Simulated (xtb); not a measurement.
Input for xtb:
```
$ xtb mol.xyz --gfn 1 --chrg -1 --opt --json

# file mol.xyz
7

C     -1.34062645    -0.25966587    -0.01125242
C      0.21626183     0.03938918    -0.00046918
O      0.95675427    -0.95319656    -0.04878472
O      0.52496979     1.23833985     0.06043305
H     -1.75985557     0.00983710     0.95822432
H     -1.52384791    -1.31573598    -0.20416257
H     -1.82390135     0.34641276    -0.77691885
```

Q: Predict the HOMO-LUMO gap from xtb with GFN1-xTB.

A: 5.94 eV

Q: What total energy at the end of the optimisation does GFN1-xTB give?

A: -15.5033 Eh
